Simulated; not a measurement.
BEt2(iBu) (C8H19B). The state is a singlet with charge 0. Geometry r2SCAN-D4/def2-SVP, basis def2-TZVP.

Cartesian coordinates in Å:
```
B -0.1849 0.3495 0.2955
C 0.8831 1.4762 0.0023
C 0.5240 2.9201 0.3702
H 0.9866 1.4113 -1.1056
H 1.8841 1.2144 0.3886
H 1.2641 3.6410 -0.0130
H -0.4588 3.2139 -0.0320
H 0.4803 3.0540 1.4635
C -1.7289 0.6664 0.1651
C -2.2645 1.0122 1.5700
H -2.2809 -0.2133 -0.2123
H -1.9428 1.5072 -0.5186
H -3.3495 1.2059 1.5552
H -2.0895 0.1900 2.2840
H -1.7785 1.9117 1.9821
C 0.2585 -1.1080 0.7433
C 0.7674 -2.0238 -0.4034
C 2.1169 -1.5791 -0.9684
C -0.2687 -2.1641 -1.5206
H -0.5928 -1.6251 1.2246
H 1.0623 -1.0409 1.5013
H 0.9171 -3.0290 0.0360
H 2.0414 -0.6126 -1.4934
H 2.4977 -2.3166 -1.6939
H 2.8718 -1.4683 -0.1731
H -0.4328 -1.2013 -2.0372
H -1.2431 -2.4997 -1.1302
H 0.0602 -2.8921 -2.2800
```

| run | HOMO (eV) | LUMO (eV) |
| --- | --- | --- |
| A | -6.38 | -1.32 |
| B | -6.68 | -1.10 |
| C | -7.34 | -0.84 |
| D | -7.75 | -0.46 |
| E | -6.43 | -1.45 |

HSE06 is defined as in plane-wave codes, on full-range PBE exchange.

The runs used HSE06, PBE, PBE0, r2SCAN, revPBE. Estimate which is which.

A revPBE (0 % exact exchange); B r2SCAN (0 % exact exchange); C HSE06 (range-separated); D PBE0 (25 % exact exchange); E PBE (0 % exact exchange). Exact exchange lowers occupied and raises empty levels; among semilocal functionals meta-GGAs tend to open the gap a little, and such runs are hard to tell apart. The gap grows from 4.98 eV (PBE) to 7.29 eV (PBE0).

Time and hardware: 5 timed runs behind this (inputs of 28 atoms) needed 5 to 14 s of wall time each (median 9 s), on 4 threads of AMD EPYC 7B13. Of these: r2SCAN-D4/def2-TZVP single point, 9 s. Launch command: `dft run in.yaml --threads 4 --pin off --events-out ev --progress --plain --max-ram 6963MiB`. The hosts were shared with other jobs. The program was a development build.
